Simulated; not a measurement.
Reaction (ligand exchange at the Al–C bond): `[BH2][AlH][CH2]CO` + `BO` → `B[O][AlH][BH2]` + `CCO`

Calculated with an electronic-structure code (gas phase, PBE0-D4/def2-TZVP geometries, no zero-point term in ΔE). CBS: MP2 limit from def2 TZ/QZ plus the TZ coupled-cluster correction, frozen cores. This one scheme is used for every species. Functionals use def2-TZVPP. B3LYP here is the variant with VWN-RPA as its local correlation; programs differ in this. Each species was taken in one conformer, which may not be the lowest.

```tsv
level	ΔE (kJ/mol)
B3LYP-D4	-153.3
B3LYP	-156.7
HF/def2-TZVPP	-174.0
MP2/def2-TZVPP	-151.0
```

(1) What does CCSD(T)/CBS give? (An estimate is asked.)

Largest T1 diagnostic among the species: 0.014.

Results:

(1) The calculation gave: -148.8 kJ/mol. The listed levels differ from it by -4.5, -7.9, -25.2, -2.2 kJ/mol.

From PBE to PBE0 (25 % exact exchange), in def2-TZVPP and without D4, ΔE moves by −6.0 kJ/mol. The D4 term adds +3.4 kJ/mol with B3LYP and +2.0 kJ/mol with PBE0; it sums over pairs of atoms, weighted by their polarisabilities, and B3LYP, whose exchange is more repulsive, gets the larger term. In def2-TZVPP, CCSD(T) changes the Hartree–Fock value by +25.2 kJ/mol (the triples alone add +4.0 kJ/mol) and MP2 changes it by +22.9 kJ/mol.

CCSD(T)/CBS has its own doubt, a few kJ/mol and more with outer-core shells, so smaller differences from it don't rank the levels.

Wall-clock times of runs on species here (5 to 13 atoms): PBE0-D4/def2-TZVPP single point (4 runs), 0.65 to 2.2 s each; PBE0-D4/def2-TZVP vibrational analysis (4 runs), 13 s to 1.9 min each. They ran on 2 to 4 threads of Arm Neoverse V2 or Intel Xeon Platinum 8488C (where recorded). Some hosts were shared with other jobs. The program was a development build.
